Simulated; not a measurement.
Task: Species: Cf XXXIX. Configuration: [Kr] 4d10 4f14. Method: scalar-relativistic Kohn-Sham, LB94 model potential, spin-polarised, spherical densities, finite nucleus; Fermi nuclear charge, rms radius 5.84 fm (estimated from 0.836 A^(1/3) + 0.57 fm); computed with a radial shooting solver on a logarithmic mesh with Libxc functionals. Some entries of the table are withheld. Estimate them.

| orbital | occ. | eigenvalue (eV) | <r^2> (bohr^2) | <1/r> (bohr^-1) |
|---|---|---|---|---|
| 1s | 2 | (1) | 0.0002173 | 138.2 |
| 2s | 2 | -27384.09 | (2) | 32.64 |
| 2p | 6 | (3) | 0.002977 | 26.27 |
| 3s | 2 | -7999.474 | 0.02055 | 11.97 |
| 3p | 6 | -6653.366 | 0.02257 | 10.21 |
| 3d | 10 | -5599.883 | 0.01886 | (4) |
| 4s | 2 | (5) | 0.09224 | 5.289 |
| 4p | 6 | -2559.928 | 0.1084 | 4.589 |
| 4d | 10 | -2155.314 | 0.1151 | 4.174 |
| 4f | 14 | -1746.130 | 0.1050 | 3.875 |

Result: 
(1) 1s eigenvalue (eV): -137231.3
(2) 2s <r^2> (bohr^2): 0.003214
(3) 2p eigenvalue (eV): -22469.33
(4) 3d <1/r> (bohr^-1): 9.402
(5) 4s eigenvalue (eV): -3003.427

The run behind this took 0.29 s of wall time on one thread (processor not recorded).
